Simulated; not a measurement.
Calculated with an electronic-structure code (gas phase, PBE0-D4/def2-TZVP geometries, no zero-point term in ΔE). CCSD(T)/CBS is the MP2 limit (def2-TZVPP, def2-QZVPP) plus CCSD(T) − MP2 in def2-TZVPP, frozen cores. Functionals use def2-TZVPP. B3LYP here is the variant with VWN-RPA as its local correlation; programs differ in this. def2 core potentials past Kr. For Sb outer-core shells are correlated without core-valence functions, which leaves a few kJ/mol of doubt a bond. Each species was taken in one conformer, which may not be the lowest.

Reaction (cleavage of the Si–Si bond): `[SiH3][SiH]1[CH2][SbH]1` + `N[SiH2]S` → `N[SiH2]S[SiH3]` + `[CH2]1[SiH2][SbH]1`

Question: Is it downhill or uphill in electronic energy at CCSD(T)/CBS, and by how much? (An estimate is asked.)

Answer: the program gave: Downhill: ΔE = -47.3 kJ/mol.

Question: What do these levels give: PBE-D4, r2SCAN-D4, ωB97X-V, ωB97M-V, PBE, r2SCAN, PBE0, B3LYP, MP2/def2-TZVPP, SCS-MP2/def2-TZVPP, CCSD/def2-TZVPP, HF/def2-QZVPP? (Best estimate.)

Answer: The calculation gave: PBE-D4 -37.9, r2SCAN-D4 -46.0, ωB97X-V -47.4, ωB97M-V -52.0, PBE -37.9, r2SCAN -46.2, PBE0 -41.9, B3LYP -45.1, MP2/def2-TZVPP -52.2, SCS-MP2/def2-TZVPP -52.0, CCSD/def2-TZVPP -46.2, HF/def2-QZVPP -56.2 kJ/mol.

Largest T1 diagnostic among the species: 0.014.

In def2-TZVPP, CCSD(T) changes the Hartree–Fock value by +10.5 kJ/mol (the triples alone add +0.9 kJ/mol) and MP2 changes it by +3.6 kJ/mol. From PBE to PBE0 (25 % exact exchange), in def2-TZVPP and without D4, ΔE moves by −4.0 kJ/mol.

Wall-clock times of runs on species here (8 to 11 atoms): PBE-D4/def2-TZVPP single point (4 runs), 2.4 to 2.7 s each; wB97X-V/def2-TZVPP single point (4 runs), 6.5 to 9 s each; MP2/def2-QZVPP single point (4 runs), 14 to 31 s each; PBE0-D4/def2-TZVP vibrational analysis (3 runs), 75 s to 2.5 min each. They ran on 2 to 4 threads of Arm Neoverse V1 or Intel Xeon 6975P-C (where recorded). Some hosts were shared, and the program was a development build.
